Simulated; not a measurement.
`C=CCB(Cl)Cl` and `C=C[CH2][Al]([Cl])[Cl]` differ in one element.

PBE0-D4/def2-TZVP geometries, multiplicity 1. Each molecule was computed in one conformer, which needn't be the lowest.

| property | `C=CCB(Cl)Cl` |
| --- | --- |
| LUMO energy (PBE0/def2-TZVPP) / eV | -1.41 |
| LUMO energy (B3LYP/def2-TZVPP) / eV | -1.59 |
| HOMO–LUMO gap (ωB97M-V/def2-TZVPP) / eV | 10.48 |
| HOMO–LUMO gap (PBE/def2-TZVPP) / eV | 4.08 |
| HOMO energy (ωB97M-V/def2-TZVPP) / eV | -9.80 |
| HOMO energy (PBE0/def2-TZVPP) / eV | -7.58 |

(1) Give the same properties after the change, and the shifts. (Estimate.)

Answers

(1) The calculation gave: 
| property | `C=C[CH2][Al]([Cl])[Cl]` | shift |
| --- | --- | --- |
| LUMO energy (PBE0/def2-TZVPP) / eV | -1.11 | 0.30 |
| LUMO energy (B3LYP/def2-TZVPP) / eV | -1.31 | 0.28 |
| HOMO–LUMO gap (ωB97M-V/def2-TZVPP) / eV | 10.25 | -0.23 |
| HOMO–LUMO gap (PBE/def2-TZVPP) / eV | 4.25 | 0.17 |
| HOMO energy (ωB97M-V/def2-TZVPP) / eV | -9.44 | 0.36 |
| HOMO energy (PBE0/def2-TZVPP) / eV | -7.34 | 0.24 |

With PBE0 the HOMO rises by 0.24 eV and the LUMO rises by 0.30 eV, so the gap widens by about 0.06 eV. PBE moves the HOMO by 0.17 eV and ωB97M-V by 0.36 eV.

B3LYP here is the variant with VWN-RPA as its local correlation; programs differ in this.

Positive LUMOs are unbound, so they and the gaps depend on the basis.

Wall times of runs on species here (11 atoms): PBE0-D4/def2-TZVPP single point (2 runs), 3.7 to 8.5 s each; B97M-V/def2-TZVPP single point (2 runs), 11 to 15 s each; PBE0-D4/def2-TZVP relaxation (2 runs), 47 to 80 s each; PBE0-D4/def2-TZVP vibrational analysis (2 runs), 3.2 to 5 min each. They ran on 4 threads of Arm Neoverse V1 or Arm Neoverse V2. The hosts were shared with other jobs. The program was a development build.
